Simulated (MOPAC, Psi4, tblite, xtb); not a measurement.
Dimer CHF3 ··· H6Si2 (SMILES FC(F)F and [SiH3][SiH3]) at R = 4.16 Å between the centres of mass, closest contact 2.74 Å (a higher rigid-body minimum at GFN2-xTB). Geometry in Å and degrees:

```
Si
H 1 1.4832
H 1 1.4832 2 108.63
H 1 1.4832 2 108.63 3 -118.01
Si 1 2.3443 2 110.29 3 121.00
H 5 1.4832 1 110.30 2 179.77
H 5 1.4832 6 108.63 1 121.00
H 5 1.4832 6 108.63 7 118.01
H 2 2.7367 1 95.10 3 -61.25
C 9 1.0903 2 127.07 1 74.02
F 10 1.3401 9 110.43 2 37.45
F 10 1.3402 9 110.42 11 119.98
F 10 1.3403 9 110.42 12 120.01
```

Levels: GFN2-xTB (tblite); SAPT0/jun-cc-pVDZ, frozen core (Psi4); revPBE/def2-TZVP, counterpoise-corrected (Psi4); revPBE-D3(BJ)/def2-TZVP, counterpoise-corrected (Psi4); PBE/def2-TZVP, counterpoise-corrected (Psi4); PBE-D3(BJ)/def2-TZVP, counterpoise-corrected (Psi4); HF/aug-cc-pVDZ, counterpoise-corrected (Psi4); MP2/aug-cc-pVDZ = Psi4 with DF-MP2/aug-cc-pVDZ, frozen core, counterpoise-corrected; SCS-MP2/aug-cc-pVDZ = Psi4 with DF-SCS-MP2/aug-cc-pVDZ, frozen core, counterpoise-corrected; PM7, restricted, heats of formation (MOPAC); AM1, restricted, heats of formation (MOPAC); GFN1-xTB (xtb).

Question: What interaction energy does each level give?

Answer: 
```json
[
 {"method": "GFN2-xTB", "E_int / kcal/mol": "-1.54"},
 {"method": "GFN1-xTB", "E_int / kcal/mol": "-1.34"},
 {"method": "PBE-D3(BJ)/def2-TZVP", "E_int / kcal/mol": "-1.12"},
 {"method": "revPBE-D3(BJ)/def2-TZVP", "E_int / kcal/mol": "-1.02"},
 {"method": "MP2/aug-cc-pVDZ", "E_int / kcal/mol": "-0.38"},
 {"method": "SCS-MP2/aug-cc-pVDZ", "E_int / kcal/mol": "0.09"},
 {"method": "PBE/def2-TZVP", "E_int / kcal/mol": "0.25"},
 {"method": "SAPT0/jun-cc-pVDZ", "E_int / kcal/mol": "0.30"},
 {"method": "PM7", "E_int / kcal/mol": "0.77"},
 {"method": "HF/aug-cc-pVDZ", "E_int / kcal/mol": "1.58"},
 {"method": "revPBE/def2-TZVP", "E_int / kcal/mol": "1.65"},
 {"method": "AM1", "E_int / kcal/mol": "1.76"}
]
```
